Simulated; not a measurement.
The numbers below are computed, except where a source is named.
Species: Pm III. Configuration: [Xe] 4f5.

Code: a radial shooting solver on a logarithmic mesh with Libxc functionals. Model: scalar-relativistic Kohn-Sham, LDA (Slater exchange, Perdew-Wang correlation), spin-unpolarised, spherical densities, point nucleus.

Energy parts (hartree):
total: -10012.8840
kinetic: 10677.8364
electron-nucleus: -24325.5338
Hartree: 3856.0749
exchange-correlation: -221.2615

Orbitals (lengths in bohr, moments of r in powers of bohr; r(max) is where P^2 peaks; r(90%) holds 90 % of the orbital's charge):
orbital  occ.  eigenvalue (hartree)   <1/r>  r(90%)   r(max)      <r^2>
1s          2             -1653.478   67.37  0.0419  0.01480  0.0007326
2s          2             -269.2779   15.58   0.153  0.08387    0.01157
2p          6             -240.6342   14.66   0.142  0.06763   0.009267
3s          2             -59.07536   5.688   0.383   0.2389    0.07773
3p          6             -50.08112   5.371   0.388   0.2340    0.07774
3d         10             -37.72460   5.099   0.369   0.1917    0.06573
4s          2             -12.11387   2.389   0.853   0.5520     0.3973
4p          6              -9.16076   2.199   0.915   0.5761     0.4491
4d         10              -4.98949   1.925    1.04   0.6025     0.5511
5s          2              -2.03129  0.9221    2.07    1.287      2.322
5p          6              -1.32128  0.7775    2.46    1.462      3.197
4f          5              -0.56881   1.314    1.82   0.6367      1.442

The highest occupied level is 4f at -15.478 eV. Summed over all electrons, <r^2> = 41.39 bohr^2, which gives a Langevin (diamagnetic) susceptibility term of -32.8 x 10^-6 cm^3/mol.

Time and hardware: the run behind this needed 0.18 s (wall time) on one thread of Arm Neoverse N1. The host was shared with other jobs.
